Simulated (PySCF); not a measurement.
CH4BCl2FO, singlet, geometry from GFN2-xTB. Base run: PBE/6-31G, polarisability in PySCF.

Here is a job for PySCF.
```python
from pyscf import gto, scf, dft
from pyscf.prop import polarizability

mol = gto.Mole()
mol.atom = '''
    B     0.416223    0.316110   -0.062505
    F     1.711518    0.613408   -0.263843
    Cl   -0.310408    0.987830    1.427367
    Cl   -0.592819    0.444922   -1.576719
    C    -0.710863   -2.047100    0.428321
    O     0.524947   -1.354184    0.216042
    H    -1.374886   -1.934542   -0.429782
    H    -1.172884   -1.596646    1.305059
    H    -0.493210   -3.097092    0.617104
    H     0.976653   -1.713653   -0.564554
'''
mol.basis = '6-31g'
mol.charge = 0
mol.spin = 0
mol.verbose = 4
mol.build()

mf = dft.RKS(mol)
mf.xc = 'pbe'
mf.kernel()
alpha = mf.Polarizability().polarizability()[2, 2]
print('alpha_zz =', alpha)
```

Question: The base was run again with changes. Order these runs by alpha_zz (bohr³), lowest first: basis = 6-31+G* | basis = def2-SVP | functional = pbe0 | basis = cc-pVDZ | basis = STO-3G | functional = hf.

Answer: basis = STO-3G (alpha_zz (bohr³) 25.81), functional = hf (alpha_zz (bohr³) 44.68), functional = pbe0 (alpha_zz (bohr³) 47.60), basis = def2-SVP (alpha_zz (bohr³) 48.38), basis = cc-pVDZ (alpha_zz (bohr³) 52.05), basis = 6-31+G* (alpha_zz (bohr³) 62.17)…

Finite-field rows take the second difference of the energy in a field along z; a small field with loose convergence shows SCF noise divided by the square of the field, and a large one adds hyperpolarisability.
